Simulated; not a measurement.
Compare A (`CN[SiH](N)S`) with its isomer B (`NC(N)([SiH3])S`).

Isolated molecules relaxed with PBE0-D4/def2-TZVP; ΔE leaves out vibrations. CBS: MP2 limit from def2 TZ/QZ plus the TZ coupled-cluster correction, frozen cores. Functionals use def2-TZVPP. One conformer a species, not always the lowest.

A:

```xyz
13

C     0.537   -0.764    1.783
N     0.487   -0.754    0.338
Si   -0.409    0.373   -0.577
N    -0.531   -0.285   -2.145
S     0.415    2.326   -0.958
H     1.348   -0.150    2.194
H    -0.404   -0.376    2.182
H     0.654   -1.782    2.166
H     1.314   -1.136   -0.096
H    -1.637    0.613    0.230
H    -0.781    0.294   -2.928
H    -0.788   -1.249   -2.279
H    -0.205    2.890    0.091
```

B:

Z-matrix (Å, degrees):
```
C
N 1 1.428
Si 1 1.903 2 110.7
N 1 1.434 2 109.4 3 120.2
S 1 1.907 2 113.5 3 -119.8
H 2 1.011 1 111.6 3 57.3
H 2 1.016 1 111.2 3 177.1
H 3 1.484 1 108.2 2 174.8
H 3 1.488 1 108.1 2 -66.0
H 3 1.485 1 110.9 2 54.0
H 4 1.012 1 111.6 2 178.5
H 4 1.015 1 111.6 2 57.6
H 5 1.344 1 98.0 2 58.5
```

Task: Which is lower in electronic energy at CCSD(T)/CBS, and by how much? (Estimate.)

Result: the program gave: A, by 298.9 kJ/mol.

Task: Give E(B) − E(A) in kJ/mol with PBE-D4, CCSD(T)/def2-TZVPP, B2PLYP, r2SCAN-D4, HF/def2-TZVPP, PBE0-D4, CCSD/def2-TZVPP. (Estimate.)

Result: The calculation gave: PBE-D4 274.3, CCSD(T)/def2-TZVPP 294.3, B2PLYP 301.0, r2SCAN-D4 293.8, HF/def2-TZVPP 322.5, PBE0-D4 289.3, CCSD/def2-TZVPP 301.4. None reverses the order clearly.

Largest T1 diagnostic: 0.012.

From PBE to PBE0 (25 % exact exchange), in def2-TZVPP and without D4, E(B) − E(A) moves by +14.3 kJ/mol. In def2-TZVPP, CCSD(T) changes the Hartree–Fock value by −28.2 kJ/mol (the triples alone add −7.1 kJ/mol) and MP2 changes it by −20.1 kJ/mol.

Wall-clock times of runs on species here (13 atoms): PBE-D4/def2-TZVPP single point (2 runs), 3.1 to 3.5 s each; PBE0-D4/def2-TZVPP single point (2 runs), 4 to 4.3 s each; r2SCAN-D4/def2-TZVPP single point (2 runs), 6 to 7 s each; PBE0-D4/def2-TZVP relaxation (2 runs), 43 s to 2.1 min each; CCSD(T)/def2-TZVPP single point (2 runs), 4.1 to 5.2 min each. They ran on 4 threads of Arm Neoverse V1. The hosts were shared, and the program was a development build.
